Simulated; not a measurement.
Values are calculated unless marked as measured or tabulated.
Mt, configuration [Hg] 5f14 6p5 6d7 7s2 7p1 (a chosen configuration; the ground configuration is not known). Level of theory: Dirac Kohn-Sham, PBE, spin-unpolarised, spherical densities, point nucleus; open shells are shared between the two j in proportion to 2j + 1 (a radial shooting solver on a logarithmic mesh with Libxc functionals).

Normalised radial functions P(r) = r R(r) (large component), r in bohr:

| r | 5f7/2 | 6d3/2 |
|---|---|---|
| 0.002439 | 0.0000 | 0.0005 |
| 0.004005 | 0.0000 | 0.0014 |
| 0.006577 | 0.0001 | 0.0043 |
| 0.0108 | 0.0005 | 0.0128 |
| 0.01788 | 0.0032 | 0.0372 |
| 0.02936 | 0.0169 | 0.0932 |
| 0.04821 | 0.0751 | 0.1784 |
| 0.0798 | 0.2623 | 0.1864 |
| 0.131 | 0.5927 | -0.0638 |
| 0.2152 | 0.6339 | -0.2751 |
| 0.3534 | -0.2454 | 0.1715 |
| 0.585 | -1.2093 | 0.3288 |
| 0.9606 | -0.9445 | -0.4932 |
| 1.577 | -0.2932 | -0.8377 |
| 2.611 | -0.0332 | -0.4449 |
| 4.288 | -0.0010 | -0.1033 |
| 7.041 | 0.0000 | -0.0086 |
| 11.56 | 0.0000 | -0.0001 |

5f7/2: eigenvalue -53.419 eV, 1 radial node at r = 0.319 bohr, <r> = 0.784 bohr, 90 % of the charge inside 1.19 bohr. 6d3/2: eigenvalue -11.141 eV, 3 radial nodes at r = 0.120, 0.308, 0.733 bohr, <r> = 1.78 bohr, 90 % of the charge inside 2.70 bohr.

Time and hardware: the run behind this took 0.19 s of wall time on one thread (processor not recorded).
